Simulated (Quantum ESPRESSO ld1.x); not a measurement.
Values are calculated unless marked as measured or tabulated.
Rn26+, 60 electrons, occupied as [Ar] 3d10 4s2 4p5 4d10 4f14 5f1 (not the ground configuration).

Level of theory: Dirac Kohn-Sham, relativistic LDA (MacDonald-Vosko exchange, VWN5 correlation), spin-unpolarised, spherical densities, point nucleus; open shells are shared between the two j in proportion to 2j + 1 (ld1.x of Quantum ESPRESSO 7.5).

Energy parts (eV):
total: -632121
kinetic: 747883
electron-nucleus: -1566801
Hartree: 195785
exchange-correlation: -8988

Orbitals (lengths in bohr, moments of r in powers of bohr; <r^-3> diverges for s and p1/2):
orbital      occ.  eigenvalue (eV)  <r^-3>  small-component weight
1s1/2           2         -98478.1       -                1.08e-01
2s1/2           2         -18535.7       -                2.52e-02
2p1/2           2         -17872.4       -                2.53e-02
2p3/2           4         -15157.0   27470                2.20e-02
3s1/2           2         -5080.67       -                8.59e-03
3p1/2           2         -4779.03       -                8.55e-03
3p3/2           4         -4161.95    6645                7.56e-03
3d3/2           4         -3672.85    1180                7.47e-03
3d5/2           6         -3542.47   942.4                7.21e-03
4s1/2           2         -1728.98       -                3.09e-03
4p1/2     1.66667         -1595.10       -                3.00e-03
4p3/2     3.33333         -1435.19    1742                2.64e-03
4d3/2           4         -1217.88   288.3                2.45e-03
4d5/2           6         -1187.20   225.6                2.36e-03
4f5/2           6         -901.570   54.69                2.05e-03
4f7/2           8         -893.711   51.77                2.02e-03
5f5/2    0.428571         -498.372   16.52                7.80e-04
5f7/2    0.571429         -495.964   15.77                7.74e-04

The highest occupied level is 5f7/2 at -495.96 eV. Summed over all electrons, <r^2> = 6.608 bohr^2, which gives a Langevin (diamagnetic) susceptibility term of -5.23 x 10^-6 cm^3/mol. The density falls to 0.001 e/bohr^3 at r = 1.71 bohr.

Timing: the run behind this took 0.92 s of wall time on one thread (processor not recorded).
